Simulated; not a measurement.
Reaction (ligand exchange at the Si–C bond): `[AlH2][C@@H]1[SiH2][C@H]1[SiH3]` + `CCN` → `CCN[SiH3]` + `[AlH2][CH]1C[SiH2]1`

Computed with an electronic-structure code on PBE0-D4/def2-TZVP structures; ΔE is electronic, products minus reactants. CCSD(T)/CBS is the MP2 limit (def2-TZVPP, def2-QZVPP) plus CCSD(T) − MP2 in def2-TZVPP, frozen cores. Functionals use def2-TZVPP. B3LYP here is the variant with VWN-RPA as its local correlation; programs differ in this. One conformer a species, not always the lowest.

```json
{"level": "r2SCAN-D4", "ΔE (kJ/mol)": "-32.4", "difference from CCSD(T)/CBS": "-2.3"}
{"level": "PBE0-D4", "ΔE (kJ/mol)": "-28.7", "difference from CCSD(T)/CBS": "1.4"}
{"level": "B3LYP-D4", "ΔE (kJ/mol)": "-34.1", "difference from CCSD(T)/CBS": "-4.0"}
{"level": "ωB97X-V", "ΔE (kJ/mol)": "-32.8", "difference from CCSD(T)/CBS": "-2.7"}
{"level": "ωB97M-V", "ΔE (kJ/mol)": "-32.5", "difference from CCSD(T)/CBS": "-2.4"}
{"level": "PBE", "ΔE (kJ/mol)": "-30.0", "difference from CCSD(T)/CBS": "0.1"}
{"level": "PBE0", "ΔE (kJ/mol)": "-31.1", "difference from CCSD(T)/CBS": "-1.0"}
{"level": "B3LYP", "ΔE (kJ/mol)": "-38.4", "difference from CCSD(T)/CBS": "-8.3"}
{"level": "HF/def2-TZVPP", "ΔE (kJ/mol)": "-42.7", "difference from CCSD(T)/CBS": "-12.6"}
{"level": "MP2/def2-TZVPP", "ΔE (kJ/mol)": "-30.4", "difference from CCSD(T)/CBS": "-0.3"}
{"level": "SCS-MP2/def2-TZVPP", "ΔE (kJ/mol)": "-33.1", "difference from CCSD(T)/CBS": "-3.0"}
{"level": "CCSD/def2-TZVPP", "ΔE (kJ/mol)": "-32.8", "difference from CCSD(T)/CBS": "-2.7"}
{"level": "CCSD(T)/def2-TZVPP", "ΔE (kJ/mol)": "-30.7", "difference from CCSD(T)/CBS": "-0.6"}
{"level": "MP2/def2-QZVPP", "ΔE (kJ/mol)": "-30.2", "difference from CCSD(T)/CBS": "-0.1"}
{"level": "SCS-MP2/def2-QZVPP", "ΔE (kJ/mol)": "-33.0", "difference from CCSD(T)/CBS": "-2.9"}
{"level": "MP2/CBS(def2)", "ΔE (kJ/mol)": "-29.7", "difference from CCSD(T)/CBS": "0.4"}
{"level": "CCSD(T)/CBS", "ΔE (kJ/mol)": "-30.1", "difference from CCSD(T)/CBS": "0"}
```

Largest T1 diagnostic among the species: 0.012.

The D4 term adds +4.4 kJ/mol with B3LYP and +2.4 kJ/mol with PBE0; it sums over pairs of atoms, weighted by their polarisabilities, and B3LYP, whose exchange is more repulsive, gets the larger term. In def2-TZVPP, CCSD(T) changes the Hartree–Fock value by +11.9 kJ/mol (the triples alone add +2.1 kJ/mol) and MP2 changes it by +12.3 kJ/mol.

CCSD(T)/CBS has its own doubt, a few kJ/mol and more with outer-core shells, so smaller differences from it don't rank the levels.

Wall-clock times of runs on species here (10 to 14 atoms): PBE0-D4/def2-TZVPP single point (4 runs), 1.2 to 10 s each; r2SCAN-D4/def2-TZVPP single point (4 runs), 2 to 14 s each; B97M-V/def2-TZVPP single point (3 runs), 3.3 to 21 s each; wB97M-V/def2-TZVPP single point (4 runs), 4.1 to 24 s each; PBE0-D4/def2-TZVP relaxation (4 runs), 7.5 s to 1.7 min each; CCSD(T)/def2-TZVPP single point (4 runs), 19 s to 16 min each. They ran on 2 to 4 threads of AMD EPYC or Arm Neoverse V1 (where recorded). Some hosts were shared, so the times are rough. The program was a development build.
